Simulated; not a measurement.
Results of a calculation; reference values are marked as such.
The mean radii <r> (bohr) of the occupied orbitals of an atom or ion are listed with their occupations. Level of theory: scalar-relativistic Kohn-Sham, r2SCAN, spin-polarised, spherical densities, finite nucleus; meta-GGA in the generalised Kohn-Sham scheme; Fermi nuclear charge, rms radius of each element as measured or else 0.836 A^(1/3) + 0.57 fm (a radial shooting solver on a logarithmic mesh with Libxc functionals).

orbital  occ.      <r>
1s up       1  0.01240
1s down     1  0.01240
2s up       1  0.05198
2s down     1  0.05198
2p up       3  0.04935
2p down     3  0.04935
3s up       1   0.1342
3s down     1   0.1342
3p up       3   0.1400
3p down     3   0.1400
3d up       5   0.1279
3d down     5   0.1279
4s up       1   0.2887
4s down     1   0.2888
4p up       3   0.3134
4p down     3   0.3135
4d up       5   0.3242
4d down     5   0.3242
4f up       7   0.3153
4f down     7   0.3151
5s up       1   0.5895
5s down     1   0.5877
5p up       3   0.6628
5p down     3   0.6605
5d up       5   0.7551
5d down     5   0.7512
6s up       1    1.174
6s down     1    1.174
6p up       2    1.342
5f up       5   0.9395

Name the element and its charge. Open shells, if any, are filled with parallel spins first.

Answer. Z = 98, californium, charge +11: Cf11+ in [Hg] 5f5 6p2. The 1s radius gives Z: for a bare nucleus <r> = (2 gamma + 1)/(2Z) with gamma = sqrt(1 - (Z/c)^2), 0.01223 bohr for Z = 98, and screening makes it slightly larger (0.01240 here). The occupations add up to 87, and the charge is Z minus that.

The run behind this needed 0.26 s of wall time on one thread (processor not recorded).
